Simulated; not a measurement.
Reaction (substitution at a C–O bond): `CC1=CC(C(F)(F)F)=[O+][Ti-]([OH])([OH])([Cl])[O]1` + `[OH][Ti]([OH])([Cl])[Cl]` → `CC1=CC(C(F)(F)F)=[O+][Ti-]([OH])([Cl])([Cl])[O]1` + `[OH][Ti]([OH])([OH])[Cl]`

Isolated molecules relaxed with PBE0-D4/def2-TZVP; ΔE leaves out vibrations. CBS: MP2 limit from def2 TZ/QZ plus the TZ coupled-cluster correction, frozen cores. DFT in def2-TZVPP. For Ti outer-core shells are correlated without core-valence functions, which leaves a few kJ/mol of doubt a bond. Scalar relativity is left out up to krypton. One conformer a species, not always the lowest.

| level | ΔE (eV) |
| --- | --- |
| PBE0-D4 | 0.13 |
| CAM-B3LYP | 0.15 |

Question: What does CCSD(T)/CBS give? (Estimate.)

Answer: Computed: +0.12 eV. The listed levels differ from it by 0.01, 0.03 eV.

Largest T1 diagnostic among the species: 0.024, so the coupled-cluster value is less sure than usual.

Leaving LDA and LC-ωPBE aside and taking each functional with its dispersion term where it has one, the values, not all of them listed here, spread over 0.03 eV, from revPBE-D4 to ωB97X-V. At CCSD(T), def2-SVP lies +0.05 eV from the extrapolated value and def2-TZVPP +0.02 eV.

CCSD(T)/CBS has its own doubt, a few kJ/mol and more with outer-core shells, so smaller differences from it don't rank the levels.

Wall-clock times of runs on species here (7 to 20 atoms): revPBE-D4/def2-TZVPP single point (4 runs), 2.2 to 2.9 s each on 4 to 11 threads, plus one NVIDIA H100 GPU for 2 of the runs; CCSD(T)/def2-TZVPP single point (4 runs), 1.7 to 4.1 min each on 4 to 11 threads, plus one NVIDIA H100 GPU for 2 of the runs. They ran on AMD EPYC 7R13 or Arm Neoverse V1. The hosts were shared, so the times are rough. The program was a development build.
